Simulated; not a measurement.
Basis sets compared for trans-[Co(CN)2(NH3)4]+ (C₂H₁₂CoN₆⁺). The state is a singlet with charge 1. Geometry r2SCAN-D4/def2-SVP. The program on 4 threads of Arm Neoverse V2 on a shared host; times are rough, and most runs start from earlier orbitals.

```xyz
21

Co    0.000    0.000    0.000
C     1.276    1.051    0.945
N     2.066    1.694    1.520
C    -1.275   -1.051   -0.945
N    -2.061   -1.698   -1.521
N     1.376   -0.440   -1.350
H     1.179   -1.328   -1.823
H     2.312   -0.486   -0.936
H     1.447    0.259   -2.094
N    -1.366    0.449    1.358
H    -2.318    0.361    0.988
H    -1.239    1.398    1.725
H    -1.330   -0.160    2.180
N    -0.533    1.584   -1.059
H     0.212    2.287   -1.097
H    -1.352    2.065   -0.677
H    -0.798    1.329   -2.016
N     0.521   -1.591    1.051
H    -0.272   -2.223    1.202
H     0.920   -1.336    1.961
H     1.234   -2.163    0.588
```

The restricted singlet is unstable towards broken spin symmetry in Hartree–Fock (as tested in another run); at PBE-D4/def2-SVP, PBE-D4/def2-TZVP, PBE0-D4/def2-SVP, PBE0-D4/def2-TZVP this wasn't settled.

```csv
level,functions,energy (Eh),HOMO (eV),LUMO (eV),wall time
PBE-D4/def2-SVP,203,-1793.4014,-9.83,-7.57,4.2 s
PBE0-D4/def2-SVP,203,-1793.3923,-12.00,-6.15,7.5 s
```

Question: Estimate the rows for PBE-D4/def2-TZVP (with forces), PBE0-D4/def2-TZVP.

Answer: 
```tsv
level	functions	energy (Eh)	HOMO (eV)	LUMO (eV)	wall time
PBE-D4/def2-TZVP (with forces)	365	-1794.0701	-10.13	-7.85	9 s
PBE0-D4/def2-TZVP	365	-1794.0477	-12.16	-6.36	16 s
```
